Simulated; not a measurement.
Reactions of `CC(N)BF`.

Isolated molecules relaxed with PBE0-D4/def2-TZVP; ΔE leaves out vibrations. CBS: MP2 limit from def2 TZ/QZ plus the TZ coupled-cluster correction, frozen cores. This one scheme is used for every species. Functionals use def2-TZVPP. def2 core potentials past Kr. For Ge, In, Zr outer-core shells are correlated without core-valence functions, which leaves a few kJ/mol of doubt a bond. Scalar relativity is left out up to krypton. Each species was taken in one conformer, which may not be the lowest.

| reaction | CCSD(T)/CBS(def2) (kJ/mol) |
| --- | --- |
| `CC(N)BF` + H₂S → `CC(N)S` + `BF` | 46 |
| `CC(N)BF` + `CNCO` → `CN(C)CO` + `NCBF` | 19 |
| `CC(N)BF` + `N=CO` → `O/C=N/BF` + `CCN` | -87 |
| `CC(N)BF` + `OBO` → `OBOBF` + `CCN` | ? |
| `CC(N)BF` + `[CH3][Zr]([Cl])([Cl])[Cl]` → `CBC(C)N` + `[F][Zr]([Cl])([Cl])[Cl]` | ? |
| `CC(N)BF` + H₂O → `CC(N)O` + `BF` | 52 |
| `CC(N)BF` + `C[NH][GeH3]` → `C[N]([GeH3])BF` + `CCN` | ? |
| `CC(N)BF` + `NC[O][InH2]` → `FB[O][InH2]` + `CC(N)CN` | -213 |
| `CC(N)BF` + `NC[SiH2]S` → `FB[SiH2]S` + `CC(N)CN` | 40 |
| `CC(N)BF` + `C[N](C)[GeH3]` → `C[N]([GeH3])BF` + `CC(C)N` | -185 |

**Question.** Fill in the missing values. (Best estimate.)

**Answer.** Computed: `CC(N)BF` + `OBO` → `OBOBF` + `CCN`: -123.0 kJ/mol; `CC(N)BF` + `[CH3][Zr]([Cl])([Cl])[Cl]` → `CBC(C)N` + `[F][Zr]([Cl])([Cl])[Cl]`: -66.7 kJ/mol; `CC(N)BF` + `C[NH][GeH3]` → `C[N]([GeH3])BF` + `CCN`: -145.7 kJ/mol.

Largest T1 diagnostic: 0.016, for `NC[O][InH2]`.

Wall-clock times of runs on species here (3 to 15 atoms): PBE0-D4/def2-TZVPP single point (26 runs), 0.2 to 5 s each; PBE0-D4/def2-TZVP relaxation (26 runs), 0.6 to 84 s each; PBE0-D4/def2-TZVP vibrational analysis (21 runs), 0.8 s to 3.4 min each; CCSD(T)/def2-TZVPP single point (26 runs), 0.3 s to 15 min each. They ran on 2 to 4 threads of various AMD EPYC, Arm Neoverse and Intel Xeon processors (where recorded). Some hosts were shared with other jobs. The program was a development build.
